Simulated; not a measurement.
Reaction (redistribution): `C=[CH][AlH][Cl]` + `[CH3][SnH2][SiH2]O` → `O[SiH2][AlH][Cl]` + `C=[CH][SnH2][CH3]`

Computed with an electronic-structure code on PBE0-D4/def2-TZVP structures; ΔE is electronic, products minus reactants. CCSD(T)/CBS is the MP2 limit (def2-TZVPP, def2-QZVPP) plus CCSD(T) − MP2 in def2-TZVPP, frozen cores. Elements past krypton have def2 core potentials. For Sn outer-core shells are correlated without core-valence functions, which leaves a few kJ/mol of doubt a bond. Each species was taken in one conformer, which may not be the lowest.

`C=[CH][AlH][Cl]`:

Cartesian coordinates in Å:
```
C 0.284 -1.151 -0.737
C 0.731 -0.034 -0.159
Al -0.458 1.163 0.777
Cl -2.490 0.620 0.832
H -0.766 -1.431 -0.706
H 0.939 -1.839 -1.269
H 1.799 0.172 -0.237
H -0.039 2.500 1.498
```

`[CH3][SnH2][SiH2]O`:

```xyz
12

C     1.217   -0.387   -1.716
Sn    0.556   -0.879    0.266
Si   -1.515    0.489    0.953
O    -1.169    2.102    1.103
H     0.438   -0.634   -2.437
H     1.434    0.679   -1.780
H     2.118   -0.951   -1.957
H     1.843   -0.566    1.359
H     0.229   -2.560    0.342
H    -2.561    0.415   -0.099
H    -2.085   -0.059    2.219
H    -0.504    2.351    1.746
```

`O[SiH2][AlH][Cl]`:

Z-matrix (Å, degrees):
```
Si
Al 1 2.456
O 1 1.655 2 108.3
H 1 1.493 2 111.2 3 121.2
H 1 1.490 2 112.4 3 -119.9
Cl 2 2.117 1 110.3 3 -5.2
H 2 1.581 1 132.9 3 175.2
H 3 0.959 1 116.4 2 9.3
```

`C=[CH][SnH2][CH3]`:

Z-matrix (Å, degrees):
```
Sn
C 1 2.129
C 1 2.139 2 108.1
H 1 1.713 2 109.8 3 120.7
H 1 1.713 2 109.8 3 -120.7
C 2 1.328 1 122.4 3 -0.4
H 2 1.088 1 119.0 3 179.7
H 3 1.090 1 110.1 2 60.1
H 3 1.090 1 110.0 2 180.0
H 3 1.090 1 110.1 2 -60.1
H 6 1.087 2 122.3 1 0.0
H 6 1.088 2 122.0 1 -180.0
```

```
             level  ΔE (kJ/mol)
     HF/def2-TZVPP         57.0
    MP2/def2-TZVPP         53.1
SCS-MP2/def2-TZVPP         51.4
   CCSD/def2-TZVPP         49.4
     HF/def2-QZVPP         57.1
    MP2/def2-QZVPP         54.4
SCS-MP2/def2-QZVPP         52.6
    CCSD/CBS(def2)         51.4
```

Problem. What does CCSD(T)/CBS give? (Best estimate.)

Solution. The calculation gave: +50.3 kJ/mol. The listed levels differ from it by 6.7, 2.8, 1.1, -0.9, 6.8, 4.1, 2.3, 1.1 kJ/mol.

Largest T1 diagnostic among the species: 0.012.

In def2-TZVPP, CCSD(T) changes the Hartree–Fock value by −8.7 kJ/mol (the triples alone add −1.1 kJ/mol) and MP2 changes it by −3.8 kJ/mol.

CCSD(T)/CBS has its own doubt, a few kJ/mol and more with outer-core shells, so smaller differences from it don't rank the levels.

Wall-clock times of runs on species here (8 to 12 atoms): PBE0-D4/def2-TZVPP single point (4 runs), 2 to 4 s each; MP2/def2-QZVPP single point (4 runs), 16 to 24 s each; PBE0-D4/def2-TZVP relaxation (4 runs), 16 to 84 s each; CCSD(T)/def2-TZVPP single point (4 runs), 41 s to 4.3 min each; PBE0-D4/def2-TZVP vibrational analysis (3 runs), 1.9 to 2.4 min each. They ran on 2 to 4 threads of Arm Neoverse V1 or Intel Xeon Platinum 8581C (where recorded). Some hosts were shared, so the times are rough. The program was a development build.
